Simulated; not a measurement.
Basis-set extrapolation for `BCC(C)=S` (PBE0-D4/def2-TZVP geometry, frozen core). Multiplicity 1, RHF reference.

```csv
,def2-TZVPP,def2-QZVPP
HF,-539.922468,-539.940425
MP2 correlation,-0.776385,-0.829541
CCSD(T) correlation,-0.867755,not run
```

Energies in hartree. Use E(X) = E(∞) + A·exp(−7.88·√X) for Hartree–Fock and E(X) = E(∞) + B·X^(−2.97) for correlation, with X = 3 and 4, and add CCSD(T) minus MP2 of the smaller set to the MP2 limit.

Problem. What is the CCSD(T) energy at the basis-set limit?

Solution. HF limit: -539.940425 + (-0.017957) × 0.13774 = -539.94290. MP2 limit: -0.829541 + (-0.053156) × 0.74074 = -0.86892. Higher-order term: -0.867755 − (-0.776385) = -0.09137. Total: -540.90319 hartree, 70.9 kcal/mol below CCSD(T)/def2-TZVPP.

Wall-clock times of runs on this molecule (12 atoms): PBE0-D4/def2-TZVPP single point, 3.5 s; CCSD(T)/def2-TZVPP single point, 3.1 min. They ran on 4 threads of Arm Neoverse V1. The hosts were shared with other jobs. The program was a development build.
